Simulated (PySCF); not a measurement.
platinum atom (Pt), triplet (core potentials on Pt).

PySCF was given this input:
```python
from pyscf import gto, scf, dft

mol = gto.M(
    atom='''
Pt    0.000000    0.000000    0.000000
''',
    basis='def2-svp',
    ecp={'Pt': 'def2-svp'},
    charge=0,
    spin=2,
    verbose=4,
)

mf = dft.UKS(mol)
mf.xc = 'b3lyp'
mf.kernel()
mf.analyze()
```

Task: Predict the HOMO energy from B3LYP/def2-SVP (PySCF).

Result: -6.50 eV

Task: Estimate the <S^2> that B3LYP/def2-SVP returns for this input.

Result: 2.000

These values belong to the state on which the SCF converged, which isn't shown to be the lowest.
